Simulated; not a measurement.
Computed against measured: atomisation enthalpy at 298 K

6 molecules with nitrogen; the atomisation enthalpy at 298 K in kJ/mol, computed less measured. Shapes, held fixed at every level: PBE0-D4/def2-TZVP. Flexible molecules stand in one conformer, not always the lowest. Thermal terms are harmonic and unscaled (PBE0-D4/def2-TZVP); the spin-orbit lowering of the free atoms is taken from their spectra. Programs: an electronic-structure code. Measured values: Active Thermochemical Tables, CRC Handbook of Chemistry and Physics.

Levels: A = HF/def2-TZVPP; B = wB97X-V/def2-TZVPP; C = CCSD(T)/def2-TZVPP; D = CCSD(T)/CBS estimate.

```csv
molecule,from tabulated heats,A,B,C,D
C2H3N (SMILES [C-]#[N+]C),2397,-759,-9,-90,-23
C2H3N (acetonitrile),2486,-765,-2,-77,-11
CH5N (methylamine),2300,-697,+4,-64,0
C2H7N (ethanamine),3480,-991,+7,-89,0
C4H11N (tert-butylamine),5859,-1602,+3,-145,-6
C6H8N2 (adiponitrile),6841,-2042,0,-206,-30
```

Task: Sum up the errors.

Result: 
```
               level                    kind  mean error  mean absolute error               worst case
       HF/def2-TZVPP            Hartree–Fock     -1142.7               1142.7                   C6H8N2
  wB97X-V/def2-TZVPP  range-separated hybrid        +0.5                  4.2  C2H3N (isocyanomethane)
  CCSD(T)/def2-TZVPP   coupled cluster or CI      -111.8                111.8                   C6H8N2
CCSD(T)/CBS estimate   coupled cluster or CI       -11.7                 11.7                   C6H8N2
```

On this set wB97X-V/def2-TZVPP has the smallest mean absolute error and HF/def2-TZVPP the largest. HF/def2-TZVPP is too low in 6 of 6; CCSD(T)/def2-TZVPP is too low in 6 of 6; CCSD(T)/CBS estimate is too low in 4 of 6. The CCSD(T) estimate runs low because cores are frozen (4 to 5 kJ/mol a carbon) and zero-point terms are unscaled, so a functional's lead of this size is partly cancellation. Heats of the atoms come from ATcT where it has them. The levels differ in basis as well as in method. The tabulated value of C2H3N (isocyanomethane) is in doubt (older tables, estimates, or at odds with other calculations) and kept here. Over the 5 molecules whose values aren't doubted the mean absolute errors are A 1219.4; B 3.2; C 116.2; D 9.4. For HF/def2-TZVPP and CCSD(T)/def2-TZVPP the error tends to grow with the atomisation enthalpy. Hartree–Fock lacks correlation and underbinds. Correlated wave functions converge slowly with the basis. The CBS estimate extrapolates MP2 from def2-TZVPP and def2-QZVPP and adds CCSD(T) − MP2 in the triple-zeta set, cores frozen. The set is small.

Time and hardware: 24 timed runs behind this (inputs of 6 to 16 atoms) took 1.1 s to 10 min of wall time each (median 12 s), on 2 to 4 threads of AMD EPYC 7R13 or Intel Xeon Platinum 8488C (where recorded), plus one NVIDIA H100 GPU for 4 of the runs. For example: wB97X-V/def2-TZVPP single point (6 runs, 6 to 16 atoms), 1.1 to 13 s each on 2 to 4 threads, plus one NVIDIA H100 GPU for one of the runs; CCSD(T)/def2-QZVPP single point (2 runs, 6 atoms), 35 to 38 s each on 4 threads. Each time covers all that its run computed. Some hosts and some GPUs were shared, so the times are rough. The program was a development build.
